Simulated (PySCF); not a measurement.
Be(Br)(Et) (C2H5BeBr), SMILES [Br][Be][CH2]C. Heavy atoms are numbered as in [Be:1]([Br:2])[CH2:3][CH3:4]. Hydrogens are named by the atom that carries them.

Geometry: B3LYP-D3(BJ)/def2-SVP. The structure was generated by enumeration; whether it is a known compound was not checked. Other conformers were not sampled.

Calculation: CAM-B3LYP/def2-TZVPD (PySCF).

ESP charges are fitted to the potential on shells at 1.4 to 2.0 van der Waals radii. Atomic charges (e), one atom of each kind:

| atom | IAO | meta-Löwdin | ESP fit |
|---|---|---|---|
| Be1 | 1.41 | 1.25 | 0.28 |
| Br2 | -0.74 | -0.66 | -0.23 |
| C3 (CH2) | -0.92 | -0.79 | 0.14 |
| C4 (CH3) | -0.40 | -0.31 | -0.27 |
| H on C3 | 0.13 | 0.10 | -0.04 |
| H on C4 | 0.13 | 0.10 | 0.06 |
